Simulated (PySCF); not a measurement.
**Field gradients at the hydrogen positions**

Ti(C5H4Me)I3, C₆H₇I₃Ti (singlet state).
Z-matrix (Å and degrees, PBE0-D3(BJ)/def2-SVP geometry), rows numbered from 1:
```
Ti
C   1  2.3426
C   2  1.4911  1  121.77
C   2  1.4219  1   72.08  3   122.33
C   4  1.4128  1   71.78  2  -117.14
C   5  1.4190  1   72.36  4  -115.79
C   6  1.4125  1   72.89  5  -115.88
H   3  1.0984  2  111.13  1   -63.53
H   3  1.1021  2  110.00  1   176.72
H   3  1.0991  2  111.13  1    57.20
H   4  1.0877  1  120.64  2   121.51
H   5  1.0887  1  118.65  4   122.30
H   6  1.0883  1  119.15  5   121.74
H   7  1.0882  1  120.56  2  -121.26
I   1  2.5897  2   96.78  4   173.00
I   1  2.5897  2   97.98  4    69.24
I   1  2.5843  2  146.77  4   -60.45
```

Level: PBE0/pcSseg-1 (pcSseg-2 on Ti, def2-TZVP on I) (PySCF, non-relativistic but for the core potentials past Kr); Q(2H) = 0.00286 b; rigid geometry, the same for H and D, with no vibrational averaging.

Question: Give the electric field gradient Vzz (the principal value of largest size), its asymmetry and the 2H coupling at each hydrogen.

Answer: 
| atom | bonded to | bond length (Å) | Vzz (au) | η | χzz (kHz) |
| --- | --- | --- | --- | --- | --- |
| H8 | C3 | 1.098 | 0.2900 | 0.04 | 195 |
| H9 | C3 | 1.102 | 0.2891 | 0.03 | 194 |
| H10 | C3 | 1.099 | 0.2886 | 0.04 | 194 |
| H11 | C4 | 1.088 | 0.3095 | 0.06 | 208 |
| H12 | C5 | 1.089 | 0.3091 | 0.05 | 208 |
| H13 | C6 | 1.088 | 0.3095 | 0.05 | 208 |
| H14 | C7 | 1.088 | 0.3089 | 0.06 | 208 |

Question: How does χzz go with the bond length over the 7 C–H bonds?

Answer: A straight-line fit has a slope of -11.2 kHz for each 0.01 Å, with a correlation coefficient of -0.98, over lengths from 1.088 to 1.102 Å. The longer bonds have the smaller couplings here.

Geometry: PBE0-D3(BJ)/def2-SVP; no solvent, vibrations or thermal averaging. Atoms past krypton carry effective core potentials; spin–orbit coupling is left out. The small basis limits the accuracy of the gradients.

Timing: the PySCF run behind this (17 atoms in its input) took 1.7 min of wall time on 2 threads of AMD EPYC 9R45, with a peak memory of 3.1 GiB. The host was shared, so the time is rough.
